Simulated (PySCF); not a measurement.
Job file and geometry (Å, from GFN2-xTB) of an NMR shielding run on `ClC[SiH2]C1(Br)CC1`, C4H8BrClSi, PySCF, GIAO PBE0/pcSseg-1 NMR shielding, non-relativistic, gas phase; density fitting, a coarse starting grid and PySCF grid level 2 are the driver's defaults:

```
$ OMP_NUM_THREADS=1 python probes_run.py task.json out

{"job": {"kind": "nmr", "xc": "PBE0", "basis": "pcSseg-1"}, "charge": 0, "multiplicity": 1}
Cl     3.332212     1.078768     1.533708
C      2.257285     0.460823     0.248997
Si     0.458500     0.802665     0.782739
C     -0.674863     0.035052    -0.526848
Br    -0.308710     0.777028    -2.297934
C     -1.113243    -1.397080    -0.497144
C     -2.105648    -0.306767    -0.251206
H      2.539738     0.973820    -0.667696
H      2.482746    -0.597774     0.135082
H      0.215563     2.243536     0.817385
H      0.186355     0.136432     2.056822
H     -1.171707    -1.937757    -1.430532
H     -0.790236    -2.004239     0.336284
H     -2.469550    -0.148879     0.753639
H     -2.842856    -0.107638    -1.015208
```

Problem. Write the output of this run.

Solution. 
```
coarse grid: 60560 points
cycle   1  E = -3479.9422743491  dE = -4.951e-01  |g| = 7.347e-01  |ddm| = 3.629e+00
cycle   2  E = -3479.9494726089  dE = -7.198e-03  |g| = 4.365e-01  |ddm| = 5.961e-01
cycle   3  E = -3479.9704293916  dE = -2.096e-02  |g| = 1.404e-01  |ddm| = 4.158e-01
cycle   4  E = -3479.9747274661  dE = -4.298e-03  |g| = 3.160e-02  |ddm| = 1.610e-01
cycle   5  E = -3479.9749493476  dE = -2.219e-04  |g| = 6.081e-03  |ddm| = 3.260e-02
cycle   6  E = -3479.9749575653  dE = -8.218e-06  |g| = 2.192e-03  |ddm| = 7.821e-03
final grid: 124560 points
cycle   7  E = -3479.9749263024  dE =  1.588e-06  |g| = 3.331e-03  |ddm| = 6.044e-03
cycle   8  E = -3479.9749219299  dE =  4.373e-06  |g| = 5.322e-03  |ddm| = 8.588e-03
cycle   9  E = -3479.9749291878  dE = -7.258e-06  |g| = 3.301e-04  |ddm| = 5.257e-03
cycle  10  E = -3479.9749292137  dE = -2.590e-08  |g| = 3.595e-05  |ddm| = 3.081e-04
cycle  11  E = -3479.9749292140  dE = -3.074e-10  |g| = 5.659e-06  |ddm| = 3.829e-05
converged SCF energy = -3479.9749292140

GIAO shielding tensors (ppm)
atom      isotropic    diamagn.    paramagn.     s11        s22        s33       span
  0 Cl     948.688    1143.679    -194.990    841.040    893.192   1111.833    270.793
  1 C      157.897     250.904     -93.006    135.152    140.356    198.184     63.031
  2 Si     375.267     878.940    -503.674    350.700    359.115    415.985     65.285
  3 C      155.186     250.231     -95.045    113.003    129.025    223.531    110.528
  4 Br    2106.165    3123.307   -1017.142   1539.648   1754.502   3024.345   1484.697
  5 C      170.328     250.321     -79.993    126.307    176.698    207.979     81.672
  6 C      171.001     253.127     -82.126    128.349    176.301    208.352     80.003
  7 H       28.154      29.364      -1.209     21.011     28.713     34.738     13.726
  8 H       28.488      30.205      -1.717     21.658     29.533     34.274     12.615
  9 H       27.188      28.268      -1.080     23.234     26.508     31.824      8.590
 10 H       27.913      29.052      -1.139     23.426     27.289     33.024      9.598
 11 H       30.572      30.703      -0.131     24.343     28.770     38.602     14.259
 12 H       30.829      31.124      -0.295     24.493     27.669     40.326     15.833
 13 H       30.839      31.098      -0.259     24.190     27.635     40.692     16.502
 14 H       30.508      31.049      -0.541     24.024     28.792     38.709     14.685
```

Relativistic effects, spin–orbit coupling among them, are left out; they matter for Br and for the light atoms bonded to it.

Size and cost of the density-fitted run: 197 basis functions, 63 s wall time on 1 thread of an Arm Neoverse N1, shared host; peak memory 1 GiB.
